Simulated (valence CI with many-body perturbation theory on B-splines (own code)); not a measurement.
## Fr XV in brief

Level of theory: relativistic CI+MBPT: five valence electrons over a frozen Dirac-Fock core [Xe] 4f14, a basis of 7 s, 7 p, 8 d, 6 f, 4 g, 1 h functions for each j, with the one-electron correlation potential Σ1 (screened to all orders), the two-electron term Σ2, the three-electron term Σ3, Breit, model QED; selected single and double excitations, second order for the rest, scaled by the run's own slope (own B-spline code, finite nucleus).

No measured spectrum was set against this ion. As an estimate, terms of the open shell hold to 2 to 4 % of their energy, and close levels can change places. Among the levels kept, up to 430 cm⁻¹ of a level comes from second order outside the variational space, and about a tenth of that is noise between levels of different J, which matters for small intervals. Only levels of the ground parity were solved; by the run's estimate the other parity begins above the list, which can be wrong where configurations are misplaced.

Levels are named by their leading jj configuration (3d3/2^4 stands for four electrons in 3d with j = 3/2), which in mixed levels can hold well under half, so a name can repeat and another be missing.

Rates and lifetimes use the calculated energies. Strong lines usually hold to 10 to 20 %, long lifetimes can be off by a factor of two.

**Question.** What is the ground level?

**Answer.** (5d3/2^4 5d5/2) J=5/2, composition 30 % 5d5 4P + 28 % 5d5 6S + 16 % 5d5 2D, g = 1.508.

**Question.** How well does LS coupling describe the low levels?

**Answer.** Among the lowest 20 levels the leading LS term, summed over configurations, holds 49 % on average. For single configurations the figures are 49 % in LS and 89 % in jj coupling. Terms mix most in the J = 5/2 level at 0.000 eV, where the leading one holds 30 %.

**Question.** What is the ionisation energy?

**Answer.** 294.12 eV; NIST lists 293 ± 3 eV (theoretical).

Timing: the calculation behind this took 6.1 min of wall time on one thread of Arm Neoverse N1. The host was shared with other jobs, which can slow a run.
